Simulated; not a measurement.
Values are calculated unless marked as measured or tabulated.
All-electron atom: Am67+ in [Ar] 3d10. Level of theory: non-relativistic Kohn-Sham, LB94 model potential, spin-polarised, spherical densities, point nucleus; relativity is left out, which matters for an element this heavy (a radial shooting solver on a logarithmic mesh with Libxc functionals).

Radial electron density D(r) = 4 pi r^2 rho(r):

r (bohr),D(r) (e/bohr)
0.001417,11.88
0.001759,17.15
0.002183,24.37
0.002731,34.38
0.003389,46.75
0.004207,61.72
0.005263,79.21
0.006531,96.30
0.008106,111.0
0.01014,120.6
0.01259,122.4
0.01562,117.9
0.01939,112.8
0.02426,115.5
0.0301,131.3
0.03736,154.5
0.04674,169.8
0.05801,163.0
0.072,143.4
0.09007,135.0
0.1118,143.7
0.1387,139.8
0.1722,100.6
0.2154,45.57
0.2674,12.38
0.3318,1.761
0.4151,0.1010
0.5152,0.002384

D(r) has 3 maxima, at r = 0.0119, 0.0486, 0.122 bohr, and minima at 0.0207, 0.0872 bohr, inside which lie 1.94, 11.77 electrons.

Cost: the calculation behind this took 0.11 s on one thread (processor not recorded).
